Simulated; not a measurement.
C3H3N, SMILES `C#C[C]N` (charge 0, multiplicity 3).

Cartesian coordinates (Å):
SMILES: C#C[C]N
```xyz
7

C      2.1328    -0.3495     0.6109
C      0.9063    -0.0784     0.3246
C     -0.2999     0.0176    -0.0359
N     -1.6112     0.2652    -0.0201
H      3.1110     0.0543     0.7856
H     -2.1316     0.0275    -0.8504
H     -2.1075     0.0633     0.8374
```
Charge 0, spin multiplicity 3.

**Question.** Give the natural occupations of the active orbitals, the CASSCF energy and the corrected energy for frozen-core SC-NEVPT2@CASSCF(6e,6o)/cc-pVTZ // PBE0-D3(BJ)/def2-TZVP.

**Answer.** 
```yaml
natural_occupations: 1.93, 1.92, 1.00, 1.00, 0.07, 0.07
CASSCF energy: -169.7644 Ha
corrected_energy: -170.3252 Ha
```
